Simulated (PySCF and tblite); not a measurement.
Electronic barriers of bond rotations, on GFN2-xTB stationary points: by GFN2-xTB itself (tblite) and by PBE0/pcSseg-1 + D3(BJ), IEF-PCM chloroform single points (PySCF). Paths on which the two differ by 5 kcal/mol or more were left out, since the structures then suit only one of them.

| molecule | motion | GFN2-xTB (kcal/mol) | DFT (kcal/mol) |
| --- | --- | --- | --- |
| [CH2:1]=[CH:2][c:3]1[n:4][s:5][c:6]([Se:7][CH3:8])[n:9]1 | rotation about the C6–Se7 bond (torsion S5–C6–Se7–C8 from 0° to 180°, rising) | 5.2 | 3.6 |
| [NH2:1][c:2]1[c:3]([F:4])[cH:5][cH:6][cH:7][c:8]1[F:9] | rotation about the C2–N1 bond (torsion C3–C2–N1–H from 165° to 345°, rising) | 10.1 | ? |
| [CH2:1]=[CH:2]/[C:3]([OH:4])=[CH:5]\[C:6](=[O:7])[O:8][CH3:9] | rotation about the C6–O8 bond (torsion C5–C6–O8–C9 from -180° to 0°, rising) | 13.2 | 11.6 |
| [CH3:1]/[C:2]([C:3](=[O:4])[C:5]#[N:6])=[C:7](/[OH:8])[C:9]#[N:10] | rotation about the C3–C2 bond (torsion O4–C3–C2–C1 from 180° to 359°, rising) | 13.3 | 15.7 |
| [CH2:1]=[CH:2]/[C:3]([OH:4])=[CH:5]/[CH:6]=[O:7] | rotation about the C5–C6 bond (torsion C3–C5–C6–O7 from 0° to 180°, rising) | 16.7 | 21.3 |
| [CH3:1]/[C:2]([CH:3]=[O:4])=[CH:5]/[OH:6] | rotation about the C5–O6 bond (torsion C2–C5–O6–H from 0° to 180°, rising) | 17.0 | 16.8 |

**Question.** Fit a straight line to the complete rows and predict the DFT barrier of Nc1c(F)cccc1F.

**Answer.** DFT = -3.44 + 1.318·GFN2 (5 points, rms 2.0 kcal/mol, correlation 0.941). At 10.1 this gives 9.9 kcal/mol; the calculation itself gave 5.6 kcal/mol, so the fit is off by 4.3. One far point carries much of this line.

For scale, the study of Nc1c(F)cccc1F took 46 s on 1 thread of INTEL XEON PLATINUM 8581C @ 2.30GHz, shared host (rough), peak memory 1 GiB, launched as `OMP_NUM_THREADS=1 python ens_run.py task.json out`.

Hardware for the timed run behind this: one thread of Intel Xeon Platinum 8581C. The machine was shared with other jobs.
